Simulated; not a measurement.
Reaction (ligand exchange at the Si–O bond): `[SiH3]O[CH2][SnH3]` + `[OH][GeH2][F]` → `[F][GeH2][O][SiH3]` + `O[CH2][SnH3]`

Calculated with an electronic-structure code (gas phase, PBE0-D4/def2-TZVP geometries, no zero-point term in ΔE). CCSD(T)/CBS adds triple-zeta CCSD(T) − MP2 to the extrapolated MP2 energy (def2 sets, frozen cores). Functionals use def2-TZVPP. def2 core potentials past Kr. For Ge, Sn outer-core shells are correlated without core-valence functions, which leaves a few kJ/mol of doubt a bond. Scalar relativity is left out up to krypton. One conformer a species, not always the lowest.

```csv
level,ΔE (kJ/mol)
LDA (SPW92),-7.2
BLYP,-11.8
MP2/def2-TZVPP,-10.1
MP2/def2-QZVPP,-10.3
```

Problem. What does CCSD(T)/CBS give? (Best estimate.)

Solution. Computed: -11.4 kJ/mol. The listed levels differ from it by 4.2, -0.4, 1.3, 1.1 kJ/mol.

Largest T1 diagnostic among the species: 0.013.

At CCSD(T), def2-SVP lies −3.2 kJ/mol from the extrapolated value and def2-TZVPP −0.1 kJ/mol. Leaving LDA and LC-ωPBE aside and taking each functional with its dispersion term where it has one, the values, not all of them listed here, spread over 5.4 kJ/mol, from BHLYP-D4 to revPBE-D4. LDA lies +3.1 kJ/mol from PBE without D4. In def2-TZVPP, CCSD(T) changes the Hartree–Fock value by +7.1 kJ/mol (the triples alone add +1.2 kJ/mol) and MP2 changes it by +8.5 kJ/mol.

CCSD(T)/CBS has its own doubt, a few kJ/mol and more with outer-core shells, so smaller differences from it don't rank the levels.

Wall-clock times of runs on species here (6 to 12 atoms): revPBE-D4/def2-TZVPP single point (4 runs), 0.95 to 1.9 s each; BHLYP-D4/def2-TZVPP single point (4 runs), 1.5 to 2.8 s each; MP2/def2-QZVPP single point (3 runs), 15 to 18 s each; PBE0-D4/def2-TZVP vibrational analysis (4 runs), 44 s to 2.1 min each. They ran on 2 to 4 threads of various AMD EPYC and Intel Xeon processors (where recorded). Some hosts were shared, so the times are rough. The program was a development build.
